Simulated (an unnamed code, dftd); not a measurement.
System: C2H6Al, charge 0, doublet. C2H6Al (SMILES [Al]([CH3])[CH3], doublet).
B3LYP-D3(BJ)/def2-TZVP minimum from the unnamed code:
```xyz
9

Al     0.3895    -0.2743     0.4355
C      1.0497     0.2622    -1.3508
H      2.1062     0.0546    -1.5217
H      0.8854     1.3365    -1.4917
H      0.4703    -0.2560    -2.1233
C     -1.5197     0.0687     0.8253
H     -2.1407    -0.4526     0.0881
H     -1.7256     1.1399     0.7197
H     -1.8394    -0.2425     1.8200
```
Charge 0, spin multiplicity 2.

Wanted: enthalpy of formation at 298 K (by atomisation, with harmonic B3LYP-D3(BJ) thermal terms and the atoms' measured values of the G2/97 table; no spin-orbit terms), in kcal/mol. Radicals and triplets start from unrestricted determinants; spin-orbit coupling is neglected. Cores are frozen in correlated methods. No relativity. Where a partner has so few electrons that a lower coupled-cluster level is exact, that level stands in. The spin of C2H6Al ([CH3][Al][CH3], doublet) was assumed, and the state is the lowest solution found for it.

| level | program | enthalpy of formation at 298 K (kcal/mol) |
|---|---|---|
| r2SCAN-D4/def2-TZVPD | unnamed code + dftd4 | 28.5 |
| B3LYP-D4/def2-TZVPD | unnamed code + dftd4 | 32.6 |
| CAM-B3LYP-D4/def2-TZVPD | unnamed code + dftd4 | 30.7 |
| CCSD/cc-pV(D+d)Z | unnamed code | 92.6 |
| CCSDT(Q)/cc-pV(D+d)Z | unnamed code | 87.1 |

The two coupled-cluster rows are far from the basis-set limit: a double-zeta basis recovers too little of the atomisation energy, so their enthalpies of formation are much too high. Their gap to the DFT rows is mostly this basis effect.
